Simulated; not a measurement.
The numbers below are computed, except where a source is named.
All-electron atom: the arsenic ion As+ in [Ar] 3d10 4s1.75 4p2 4f0.25 (fractional occupations, a model configuration). Level of theory: Dirac Kohn-Sham, SOGGA, spin-unpolarised, spherical densities, finite nucleus; open shells fill j = l - 1/2 first; Fermi nuclear charge, rms radius 4.0968 fm (a radial shooting solver on a logarithmic mesh with Libxc functionals).

Normalised radial functions P(r) = r R(r) (large component), r in bohr:

```
   r/bohr * 3p1/2, o 3d5/2, + 4f5/2 (the largest magnitude, 1.38, reaches the edge; | marks zero, & curves that meet)
 0.001522                             &
 0.001786                             &
 0.002096                             &
  0.00246                             &
 0.002887                             &
 0.003388                             &
 0.003976                             &
 0.004666                             &
 0.005519                             &
 0.006477                             &
 0.007601                             &*
  0.00892                             &*
  0.01047                             &*
  0.01228                             &*
  0.01441                             &*
  0.01692                             & *
  0.01985                             &  *
   0.0233                             &  *
  0.02734                             &   *
  0.03208                             &    *
  0.03765                             &     *
  0.04418                             +o      *
  0.05184                             +o       *
  0.06084                             +o         *
  0.07197                             + o          *
  0.08446                             +  o          *
  0.09911                             +   o         *
   0.1163                             +    o        *
   0.1365                             +      o     *
   0.1602                             +        o*
    0.188                             +     *    o
   0.2206                             &             o
   0.2589                      *      +                o
   0.3038               *             +                   o
   0.3565         *                   +                     o
   0.4183    *                        +                      o
   0.4909  *                          +                       o
   0.5761  *                          +                      o
    0.676     *                       +                    o
   0.7933          *                  +                 o
   0.9385               *             +              o
    1.101                    *        +           o
    1.292                       *     +        o
    1.517                          *  +     o
     1.78                            *+   o
    2.089                            *+ o
    2.451                             *&
    2.876                             *&
    3.375                             &+
    3.961                             & +
    4.648                             & +
    5.455                             &  +
    6.401                             &   +
    7.512                             &    +
    8.815                             &     +
    10.34                             &     +
    12.24                             &      +
    14.36                             &    +
    16.85                             &   +
    19.78                             & +
    23.21                             &+
    27.23                             &
    31.96                             &
    37.51                             &
```

3p1/2: eigenvalue -148.87 eV, 1 radial node at r = 0.220 bohr, <r> = 0.610 bohr, 90 % of the charge inside 0.936 bohr. 3d5/2: eigenvalue -52.327 eV, 0 radial nodes, <r> = 0.679 bohr, 90 % of the charge inside 1.14 bohr. 4f5/2: eigenvalue -1.690 eV, 0 radial nodes, <r> = 12.0 bohr, 90 % of the charge inside 16.9 bohr.

Cost: the calculation behind this took 0.24 s of wall time on one thread (processor not recorded).
